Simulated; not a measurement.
Calculation: PBE-D3(BJ)/def2-TZVP. No frequencies were computed at this level.

Input:
```yaml
crystal:
  periodic: [false, false, false]
  atoms:
    - { symbol: N, position_ang: [2.192229, 0.602043, 0.246624] }
    - { symbol: Si, position_ang: [1.312095, -0.747724, 0.131102] }
    - { symbol: Si, position_ang: [-0.945004, -0.509948, -0.203838] }
    - { symbol: N, position_ang: [-1.59593, 1.084628, -0.088433] }
    - { symbol: H, position_ang: [3.190183, 0.65199, 0.393391] }
    - { symbol: H, position_ang: [1.746306, -2.161653, 0.215814] }
    - { symbol: H, position_ang: [-1.711246, -1.257745, 0.806308] }
    - { symbol: H, position_ang: [-1.320677, -0.940742, -1.559434] }
    - { symbol: H, position_ang: [-1.59713, 1.519348, 0.820732] }
    - { symbol: H, position_ang: [-1.270826, 1.759803, -0.762266] }
basis:
  gaussian: { orbitals: def2-tzvp }
hamiltonian:
  xc: pbe
  dispersion: d3bj
relax:
  max_steps: 150
```

Output:

```
Functional definition: PBE
1078 factors; their error is unknown
mean field evaluation 1: about -18799.9462 eV, gradient 1.1e2 eV
mean field evaluation 2: about -18643.8401 eV, gradient 2.2e2 eV
mean field evaluation 4: about -18817.2211 eV, gradient 4.5e1 eV
mean field evaluation 8: about -18822.5973 eV, gradient 6.9e-1 eV
mean field evaluation 16: about -18822.5767 eV, gradient 4.7e-3 eV
mean field -18822.57668862 eV, -691.7169349060 hartree, gradient 4.5e-5 eV, S^2 0.000000; 0 other end points of the search recorded, 0 dependent functions left out
reference -18822.57673305 eV, -691.7169365388 hartree; 24, 24 occupied and 148, 148 virtual orbitals, 1078 factors
relax step   1: F+E_penalty+E_count = -18822.80308443 eV  Δ(F+E_penalty+E_count) = +0.000e0 eV  max|allowed force component| = 6.890e-1 eV/Å  Δτ_max = 0.0000 Å  (30 SCF iters, accepted)
these checks for a lower state are left out or cut short: starts, cluster_reference, orbital_swaps, neighbouring_geometries, increment
1078 factors; their error is unknown
mean field -18822.68223073 eV, -691.7208135071 hartree, gradient 1.6e-5 eV, S^2 0.000000; 0 other end points of the search recorded, 0 dependent functions left out
reference -18822.68227518 eV, -691.7208151405 hartree; 24, 24 occupied and 148, 148 virtual orbitals, 1078 factors
relax step   2: F+E_penalty+E_count = -18822.90761928 eV  Δ(F+E_penalty+E_count) = -1.045e-1 eV  max|allowed force component| = 1.851e-1 eV/Å  Δτ_max = 0.1038 Å  (32 SCF iters, accepted)
these checks for a lower state are left out or cut short: starts, cluster_reference, orbital_swaps, neighbouring_geometries, increment
1078 factors; their error is unknown
mean field evaluation 32: about -18822.6924 eV, gradient 3.9e-3 eV
mean field -18822.69244277 eV, -691.7211887925 hartree, gradient 1.4e-5 eV, S^2 0.000000; 0 other end points of the search recorded, 0 dependent functions left out
reference -18822.69248737 eV, -691.7211904315 hartree; 24, 24 occupied and 148, 148 virtual orbitals, 1078 factors
relax step   3: F+E_penalty+E_count = -18822.91777301 eV  Δ(F+E_penalty+E_count) = -1.015e-2 eV  max|allowed force component| = 1.714e-1 eV/Å  Δτ_max = 0.0613 Å  (32 SCF iters, accepted)
these checks for a lower state are left out or cut short: starts, cluster_reference, orbital_swaps, neighbouring_geometries, increment
1078 factors; their error is unknown
mean field -18822.69704976 eV, -691.7213580965 hartree, gradient 1.4e-5 eV, S^2 0.000000; 0 other end points of the search recorded, 0 dependent functions left out
reference -18822.69709410 eV, -691.7213597258 hartree; 24, 24 occupied and 148, 148 virtual orbitals, 1078 factors
relax step   4: F+E_penalty+E_count = -18822.92351006 eV  Δ(F+E_penalty+E_count) = -5.737e-3 eV  max|allowed force component| = 2.346e-1 eV/Å  Δτ_max = 0.0425 Å  (32 SCF iters, accepted)
these checks for a lower state are left out or cut short: starts, cluster_reference, orbital_swaps, neighbouring_geometries, increment
1078 factors; their error is unknown
mean field -18822.70069059 eV, -691.7214918944 hartree, gradient 1.4e-5 eV, S^2 0.000000; 0 other end points of the search recorded, 0 dependent functions left out
reference -18822.70073483 eV, -691.7214935202 hartree; 24, 24 occupied and 148, 148 virtual orbitals, 1078 factors
relax step   5: F+E_penalty+E_count = -18822.92734974 eV  Δ(F+E_penalty+E_count) = -3.840e-3 eV  max|allowed force component| = 1.375e-1 eV/Å  Δτ_max = 0.0209 Å  (33 SCF iters, accepted)
these checks for a lower state are left out or cut short: starts, cluster_reference, orbital_swaps, neighbouring_geometries, increment
1078 factors; their error is unknown
mean field -18822.70162927 eV, -691.7215263902 hartree, gradient 1.4e-5 eV, S^2 0.000000; 0 other end points of the search recorded, 0 dependent functions left out
reference -18822.70167341 eV, -691.7215280123 hartree; 24, 24 occupied and 148, 148 virtual orbitals, 1078 factors
relax step   6: F+E_penalty+E_count = -18822.92902320 eV  Δ(F+E_penalty+E_count) = -1.673e-3 eV  max|allowed force component| = 7.325e-2 eV/Å  Δτ_max = 0.0266 Å  (32 SCF iters, accepted)
these checks for a lower state are left out or cut short: starts, cluster_reference, orbital_swaps, neighbouring_geometries, increment
1078 factors; their error is unknown
mean field -18822.69605431 eV, -691.7213215141 hartree, gradient 1.4e-5 eV, S^2 0.000000; 0 other end points of the search recorded, 0 dependent functions left out
reference -18822.69609850 eV, -691.7213231383 hartree; 24, 24 occupied and 148, 148 virtual orbitals, 1078 factors
relax step   7: F+E_penalty+E_count = -18822.92316705 eV  Δ(F+E_penalty+E_count) = +5.856e-3 eV  max|allowed force component| = 4.656e-1 eV/Å  Δτ_max = 0.0417 Å  (32 SCF iters, rejected (line search))
these checks for a lower state are left out or cut short: starts, cluster_reference, orbital_swaps, neighbouring_geometries, increment
1078 factors; their error is unknown
mean field evaluation 64: about -18822.7253 eV, gradient 2.9e-3 eV
mean field -18822.70220221 eV, -691.7215474453 hartree, gradient 1.4e-5 eV, S^2 0.000000; 0 other end points of the search recorded, 0 dependent functions left out
reference -18822.70224634 eV, -691.7215490670 hartree; 24, 24 occupied and 148, 148 virtual orbitals, 1078 factors
relax step   8: F+E_penalty+E_count = -18822.92952567 eV  Δ(F+E_penalty+E_count) = -5.025e-4 eV  max|allowed force component| = 1.003e-2 eV/Å  Δτ_max = 0.0208 Å  (33 SCF iters, accepted)
these checks for a lower state are left out or cut short: starts, cluster_reference, orbital_swaps, neighbouring_geometries, increment
1078 factors; their error is unknown
mean field -18822.70242561 eV, -691.7215556552 hartree, gradient 1.4e-5 eV, S^2 0.000000; 0 other end points of the search recorded, 0 dependent functions left out
reference -18822.70246973 eV, -691.7215572766 hartree; 24, 24 occupied and 148, 148 virtual orbitals, 1078 factors
relax step   9: F+E_penalty+E_count = -18822.92963546 eV  Δ(F+E_penalty+E_count) = -1.098e-4 eV  max|allowed force component| = 1.715e-2 eV/Å  Δτ_max = 0.0179 Å  (33 SCF iters, accepted)
these checks for a lower state are left out or cut short: starts, cluster_reference, orbital_swaps, neighbouring_geometries, increment
1078 factors; their error is unknown
mean field -18822.70265174 eV, -691.7215639655 hartree, gradient 1.4e-5 eV, S^2 0.000000; 0 other end points of the search recorded, 0 dependent functions left out
reference -18822.70269584 eV, -691.7215655861 hartree; 24, 24 occupied and 148, 148 virtual orbitals, 1078 factors
relax step  10: F+E_penalty+E_count = -18822.92969785 eV  Δ(F+E_penalty+E_count) = -6.239e-5 eV  max|allowed force component| = 3.449e-2 eV/Å  Δτ_max = 0.0198 Å  (33 SCF iters, accepted)
these checks for a lower state are left out or cut short: starts, cluster_reference, orbital_swaps, neighbouring_geometries, increment
1078 factors; their error is unknown
mean field -18822.70275611 eV, -691.7215678010 hartree, gradient 1.4e-5 eV, S^2 0.000000; 0 other end points of the search recorded, 0 dependent functions left out
reference -18822.70280021 eV, -691.7215694216 hartree; 24, 24 occupied and 148, 148 virtual orbitals, 1078 factors
relax step  11: F+E_penalty+E_count = -18822.92975326 eV  Δ(F+E_penalty+E_count) = -5.541e-5 eV  max|allowed force component| = 1.649e-2 eV/Å  Δτ_max = 0.0132 Å  (33 SCF iters, accepted)
these checks for a lower state are left out or cut short: starts, cluster_reference, orbital_swaps, neighbouring_geometries, increment
1078 factors; their error is unknown
mean field evaluation 96: about -18822.7028 eV, gradient 1.4e-5 eV
mean field -18822.70275566 eV, -691.7215677845 hartree, gradient 1.4e-5 eV, S^2 0.000000; 0 other end points of the search recorded, 0 dependent functions left out
reference -18822.70279976 eV, -691.7215694050 hartree; 24, 24 occupied and 148, 148 virtual orbitals, 1078 factors
relax step  12: F+E_penalty+E_count = -18822.92978265 eV  Δ(F+E_penalty+E_count) = -2.940e-5 eV  max|allowed force component| = 6.401e-3 eV/Å  Δτ_max = 0.0075 Å  (33 SCF iters, accepted)
1078 factors; their error is unknown
mean field -18822.70275566 eV, -691.7215677844 hartree, gradient 6.1e-5 eV, S^2 0.000000; 1 other end points of the search recorded, 0 dependent functions left out
reference -18822.70279976 eV, -691.7215694049 hartree; 24, 24 occupied and 148, 148 virtual orbitals, 1078 factors
Total energy: -18822.92982675 eV, -691.7299124930 hartree
Atom 0 at     2.067654     0.653244     0.312199 Å, force     0.004559    -0.003261     0.001252 eV/Å
Atom 1 at     1.283624    -0.757025     0.111945 Å, force    -0.006401    -0.005923     0.000856 eV/Å
Atom 2 at    -1.039687    -0.512269    -0.201697 Å, force     0.004757     0.001415    -0.000574 eV/Å
Atom 3 at    -1.562351     1.142364    -0.107885 Å, force    -0.000205     0.001364    -0.002099 eV/Å
Atom 4 at     3.083000     0.636447     0.448965 Å, force    -0.002247     0.004294    -0.000556 eV/Å
Atom 5 at     1.915310    -2.134928     0.104667 Å, force     0.000931     0.002893    -0.000639 eV/Å
Atom 6 at    -1.753890    -1.304092     0.848046 Å, force    -0.000158     0.000271     0.001711 eV/Å
Atom 7 at    -1.388423    -1.064964    -1.548254 Å, force    -0.000756     0.000425    -0.000954 eV/Å
Atom 8 at    -1.477877     1.569191     0.814623 Å, force     0.001347    -0.000535    -0.001727 eV/Å
Atom 9 at    -1.127359     1.772031    -0.782607 Å, force    -0.001828    -0.000944     0.002731 eV/Å
Dipole moment:    -0.016703    -0.162206     0.014603 e Å
```

Cost: about 60 core-seconds (a rough figure).
